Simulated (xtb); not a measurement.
A geometry relaxed with GFN2-xTB (xtb), charge 0, multiplicity 3:

```xyz
5

C      1.2748    -0.1136    -0.0193
Al    -0.6284     0.0568     0.0243
H      2.3501    -0.2133    -0.0938
H     -1.3815     1.4109     0.1362
H     -1.6150    -1.1409    -0.0473
```

Problem. Write the SMILES and the bond lengths and angles.

Solution. `[CH][AlH2]`
Bonds (Å): C1–Al2 1.911, C1–H3 1.083, Al2–H4 1.553, Al2–H5 1.553. Bond angles (°): Al2–C1–H3 177.4, C1–Al2–H4 124.2, C1–Al2–H5 124.2, H4–Al2–H5 111.6.
